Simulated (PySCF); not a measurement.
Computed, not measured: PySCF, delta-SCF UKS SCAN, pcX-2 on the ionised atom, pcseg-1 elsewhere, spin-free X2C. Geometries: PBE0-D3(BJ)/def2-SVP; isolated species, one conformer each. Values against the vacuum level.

Question: Order these sites by rising C 1s binding energy.
A. C6 in `[CH3:1][CH2:2][O:3][C:4](=[O:5])[CH:6]=[C:7]([F:8])[F:9]`
B. C3 in `[CH2:1]=[CH:2][C:3](=[O:4])[Cl:5]`
C. C6 in `[CH3:1][N:2]([CH3:3])[GeH2:4][SiH2:5][CH:6]1[CH2:7][CH2:8]1`
D. C5 in `[CH:1]#[C:2][Ge@H:3]([CH3:4])[C:5]#[C:6][CH3:7]`
E. C2 in `[CH3:1][CH2:2][CH2:3][C@H:4]1[CH2:5][S:6][BH:7][S:8]1`
F. C2 in `[OH:1][CH2:2][c:3]1[cH:4][cH:5][cH:6][o:7]1`

Answer: D (289.44 eV), C (290.07 eV), E (290.77 eV), A (291.40 eV), F (292.56 eV), B (294.98 eV).

The highest is bonded to O (double bond), Cl and C, the lowest to C (triple bond) and Ge; the range is 5.54 eV.

Question: Rank by computed O 1s binding energy, lowest first.
A. O3 in `[CH3:1][CH2:2][O:3][C:4](=[O:5])[CH:6]=[C:7]([F:8])[F:9]`
B. O7 in `[OH:1][CH2:2][c:3]1[cH:4][cH:5][cH:6][o:7]1`
C. Oxygen in `C=CC(=O)Cl`

Answer: C (538.49 eV), A (539.29 eV), B (540.03 eV).

The highest is bonded to 2 C (aromatic in the SMILES), the lowest to C (double bond); the range is 1.54 eV.

Time and hardware: 6 timed runs behind this (inputs of 8 to 23 atoms) took 13 s to 5.3 min of wall time each (median 75 s), on one thread of Arm Neoverse N1 or Intel Xeon 6975P-C (where recorded). Some hosts were shared with other jobs.
